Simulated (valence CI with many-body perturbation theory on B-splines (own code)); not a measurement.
Sensitivity of CI+MBPT for Cf LX

Computed by valence CI with perturbative core correlation (CI+MBPT): three valence electrons over a frozen Dirac-Fock core [Kr], radial functions for each j: 6 s, 6 p, 5 d, 5 f, 1 g, with the one-electron correlation potential Σ1, the two-electron term Σ2, the three-electron term Σ3, Breit, model QED; selected CI, second order for the rest, scaled by the run's own slope (own B-spline code, finite nucleus).

No measured spectrum was set against this ion. As an estimate, large intervals hold to a few tenths of a per cent, small ones and those within an open d or f shell to about a per cent. The list stops below the first excitations out of the core. Only levels of the ground parity were solved; by the run's estimate the other parity begins above the list, which can be wrong where configurations are misplaced.

The reference run has the lowest level (4d3/2^3) J=3/2 and an ionisation energy of 3829.63 eV. Its largest variational space holds 2373 state functions.

Levels are named by their leading jj configuration (3d3/2^4 stands for four electrons in 3d with j = 3/2), which in mixed levels can hold well under half, so a name can repeat and another be missing. Letters in brackets count levels of one name in rising energy.

Changed runs:
A. Breit term on → off
B. highest l with Σ1, explicit Σ2 and valence Breit (higher l get mean screening factors) 3 → 1; selection threshold (hartree) 2e-08 → 1e-05
C. QED terms on → off
D. start configuration 4d3 → 4s3 (bad on purpose)

Excitation energies of the reference run in cm⁻¹, and shifts in cm⁻¹:

| Level | Reference | A | B | C |
| --- | --- | --- | --- | --- |
| (4d3/2^2 4d5/2) J=5/2 [a] | 616422 | +11038 | -1293 | -1532 |
| (4d3/2^2 4d5/2) J=3/2 | 641678 | +10380 | -3041 | -1525 |
| (4d3/2^2 4d5/2) J=9/2 | 665592 | +14156 | +2691 | -1530 |
| (4d3/2^2 4d5/2) J=7/2 | 667839 | +13110 | +728 | -1538 |
| (4d3/2^2 4d5/2) J=1/2 | 668388 | +10811 | -3303 | -1528 |
| (4d3/2^2 4d5/2) J=5/2 [b] | 781705 | +10711 | -6781 | -1547 |
| (4d3/2 4d5/2^2) J=7/2 [a] | 1273670 | +22373 | -2775 | -3061 |
| (4d3/2 4d5/2^2) J=9/2 | 1299610 | +24232 | -728 | -3069 |
| (4d3/2 4d5/2^2) J=3/2 [a] | 1318890 | +20802 | -6623 | -3062 |
| (4d3/2 4d5/2^2) J=1/2 | 1333690 | +21274 | -6214 | -3065 |
| (4d3/2 4d5/2^2) J=5/2 [a] | 1334360 | +21389 | -6309 | -3055 |
| (4d3/2 4d5/2^2) J=11/2 | 1343890 | +25937 | +1182 | -3067 |
| Ionisation energy (eV) | 3829.63 | +3.79 | +0.41 | -0.24 |

Run D: It gave no result: a shell was given more electrons than it holds. The program said: "a valence shell holds more than 4l+2 electrons".

Cost: 3 of the runs behind this needed 14 to 26 s of wall time each, on one thread of Arm Neoverse V2. The hosts were shared with other jobs.
